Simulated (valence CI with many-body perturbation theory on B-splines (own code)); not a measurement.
Results of a calculation; reference values are marked as such.
## Energy levels of Bk LXXXIV

Level of theory: valence CI with perturbative core correlation (CI+MBPT): four valence electrons over a frozen Dirac-Fock core [Ne], radial functions for each j: 11 s, 11 p, 9 d, 7 f, 5 g, 2 h, 1 i, with the one-electron correlation potential Σ1 (screened to all orders), the two-electron term Σ2, the three-electron term Σ3, Breit, model QED; selected single and double excitations, second order for the rest (own B-spline code, finite nucleus).

The last digits are not significant, and no measured levels were compared; by estimate large intervals hold to a few tenths of a per cent, small ones and those within an open d or f shell to about a per cent.

Levels 46 to 77 of 77, with energies above the lowest level, (3s^2 3p1/2^2) J=0. "Leading %" is the weight of the configuration and term that name the level; weights of strongly mixed levels are sums over their largest components and can fall short. In the jj column 3d3/2^4 stands for four electrons in 3d with j = 3/2.

```
No.  Configuration  Term  J  E (Ry)  Leading %                    Leading jj      g
 46        3s2 3d2    3F  2  252.47         36           3s^2 3d3/2^2 (52 %)  0.874
 47        3s2 3d2    3P  0  255.07         38           3s^2 3d3/2^2 (59 %)       
 48      3s 3p2 3d    5D  4  260.59         46   3s 3p1/2 3p3/2 3d5/2 (99 %)  1.365
 49      3s 3p2 3d    3P  2  262.76         34   3s 3p1/2 3p3/2 3d5/2 (97 %)  1.342
 50      3s 3p 3d2   5G°  2  262.78         28       3s 3p1/2 3d3/2^2 (65 %)  0.752
 51      3s 3p2 3d    3G  5  262.95         64  3s 3p1/2 3p3/2 3d5/2 (100 %)  1.246
 52      3s 3p2 3d    3F  3  263.70         38   3s 3p1/2 3p3/2 3d5/2 (98 %)  1.305
 53         3p3 3d   3P°  0  264.74         46    3p1/2^2 3p3/2 3d3/2 (70 %)       
 54      3s 3p2 3d    3D  3  264.80         60   3s 3p1/2 3p3/2 3d5/2 (96 %)  1.262
 55      3s 3p2 3d    3P  1  265.05         33   3s 3p1/2 3p3/2 3d5/2 (99 %)  1.158
 56         3p3 3d   3F°  3  265.14         12       3s 3p1/2 3d3/2^2 (56 %)  0.992
 57      3s 3p 3d2   5G°  2  265.20         25       3s 3p1/2 3d3/2^2 (50 %)  0.794
 58      3s 3p2 3d    3F  4  265.25         42   3s 3p1/2 3p3/2 3d5/2 (96 %)  1.160
 59         3p3 3d   3D°  1  265.56         29    3p1/2^2 3p3/2 3d3/2 (84 %)  1.020
 60      3s 3p2 3d    1D  2  265.63         34   3s 3p1/2 3p3/2 3d5/2 (96 %)  1.100
 61      3s 3p2 3d    3D  3  266.24         32   3s 3p1/2 3p3/2 3d5/2 (84 %)  1.165
 62      3s 3p2 3d    3F  4  266.49         48   3s 3p1/2 3p3/2 3d5/2 (84 %)  1.144
 63      3s 3p2 3d    3P  1  266.76         33   3s 3p1/2 3p3/2 3d5/2 (85 %)  1.042
 64         3p3 3d   3F°  3  266.85         15    3p1/2^2 3p3/2 3d3/2 (56 %)  1.018
 65      3s 3p2 3d    3D  2  268.03         14   3s 3p1/2 3p3/2 3d5/2 (72 %)  1.165
 66      3s 3p2 3d    1P  1  268.11         24   3s 3p1/2 3p3/2 3d5/2 (91 %)  1.206
 67      3s 3p2 3d    1F  3  268.12         32   3s 3p1/2 3p3/2 3d5/2 (82 %)  1.110
 68      3s 3p2 3d    3P  0  268.36         52   3s 3p1/2 3p3/2 3d5/2 (95 %)       
 69      3s 3p2 3d    3D  2  269.26         33   3s 3p1/2 3p3/2 3d5/2 (98 %)  1.158
 70      3s 3p 3d2   3D°  1  269.78         36       3s 3p1/2 3d3/2^2 (97 %)  0.709
 71      3s 3p 3d2   3P°  0  269.84         36       3s 3p1/2 3d3/2^2 (70 %)       
 72      3s 3p 3d2   3P°  1  270.58         25       3s 3p1/2 3d3/2^2 (87 %)  1.154
 73      3s 3p 3d2   3D°  2  270.91         15       3s 3p1/2 3d3/2^2 (83 %)  1.110
 74        3s2 3d2    3F  3  271.79         63       3s^2 3d3/2 3d5/2 (63 %)  1.062
 75        3s2 3d2    1G  4  272.57         62       3s^2 3d3/2 3d5/2 (81 %)  1.048
 76        3s2 3d2    3P  2  272.73         35       3s^2 3d3/2 3d5/2 (69 %)  1.152
 77        3s2 3d2    3P  1  273.18         76       3s^2 3d3/2 3d5/2 (76 %)  1.458
```

The calculation behind this needed 3.4 min of wall time on one thread of Arm Neoverse V1. The host was shared with other jobs, which can slow a run.
